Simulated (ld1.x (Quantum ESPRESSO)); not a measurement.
**PBEsol TM dataset for Cm, scalar-relativistic all-electron reference.**

```json
{
 "Element": "curium",
 "Generator": "ld1.x (Quantum ESPRESSO) 7.5",
 "Type": "norm-conserving Troullier–Martins (Kleinman–Bylander form)",
 "Functional": "PBEsol",
 "Relativity": "scalar-relativistic",
 "Frozen core": "[Xe] 4f14 5d10 5f7",
 "Valence charge": "11",
 "Reference configuration": "6s2 6p6 6d1 7s1 7p0 (charge +1)",
 "Partial waves": "6s (bound): rc 1.80 bohr; 6p (bound): rc 2.15 bohr; 6d (bound): rc 2.80 bohr",
 "Local potential": "the d channel",
 "Core correction": "Bessel-smoothed model core, default radius (core density twice the valence density)"
}
```

Occupied shells without a wave of their own: 7s. They enter only through the test configuration that unscreens the potential, and ld1.x also counts them in the model core charge.

All-electron outer shells of the reference configuration (PBEsol, scalar-relativistic, ld1.x):

```
shell  level (eV)  outermost node (bohr)  outermost maximum (bohr)
   6s      -62.57                   0.72                      1.23
   6p      -32.42                   0.82                      1.49
   5f      -13.24                   0.40                      0.91
   7s       -9.92                   1.60                      3.11
   6d       -7.87                   0.98                      2.19
   7p       -5.43                   2.03                      4.20
```

Question: Does the generator finish with these settings?

Answer: Yes, a potential is produced.

Question: Estimate the cutoffs (Ry, on a coarse ladder) from which the occupation-weighted sum of valence levels, in a spherical-Bessel basis at the reference potential, stays within 10 and 1 mRy of its value at 400 Ry.

Answer: 50 Ry and 80 Ry.

Question: Does the potential have ghost states?

Answer: No extra level below or beside the all-electron valence levels (s, p, d, f tested).

Question: Which valence shell sets the plane-wave cutoff?

Answer: 6s: its level needs 60 Ry to come within 1 mRy, against 35 Ry for 6p.

Question: Tests: 6s2 6p6 6d1 7s2 7p0; 6s2 6p6 6d1 7s0 7p0; 6s2 6p6 6d0 7s0 7p0; 6s2 6p6 6d1 7s1.5 7p0; 6s2 6p6 6d1.5 7s1.5 7p0; 6s2 6p6 6d0 7s2 7p1; 6s1 6p6 6d1 7s2 7p0. Which has the largest error in its energy relative to the reference configuration, and how large is it?

Answer: 6s2 6p6 6d0 7s0 7p0, with -3248 meV (all-electron minus pseudo) on +31.51 eV.

ld1.x takes every shell without a wave as core, so the model core holds the 7s electrons as well and exchange and correlation see them twice. This cancels in the reference configuration, but the file is broken for other ones, and its errors say nothing about a proper core correction.

Timing: the calculation behind this needed 5.2 s (wall time) on one thread (processor not recorded).
